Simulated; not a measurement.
Z-matrix (Å, degrees):
```
Si
O 1 1.727
C 1 2.145 2 39.7
C 1 1.806 2 78.9 3 -0.2
H 1 1.486 2 111.0 3 119.6
H 1 1.486 2 111.0 3 -119.9
N 3 1.352 1 168.5 2 10.5
H 4 1.076 1 147.2 2 179.3
H 7 1.004 3 117.8 1 -174.5
H 7 1.006 3 116.4 1 -28.4
```

Charge 0, multiplicity 1.

Question: List the PBE0/def2-TZVPP orbital energies in eV. (Best estimate.)

Answer: The calculation gave: Occupied: -1802.97, -522.83, -392.06, -281.02, -277.20, -145.20, -99.92, -99.82, -99.82, -29.57, -25.76, -20.54, -17.04, -15.16, -14.05, -13.90, -12.32, -11.85, -9.95, -9.68, -8.92, -8.47, -6.09. Lowest empty: 0.05, 0.85, 1.17, 1.79, 2.29, 2.42, 3.26, 4.09.
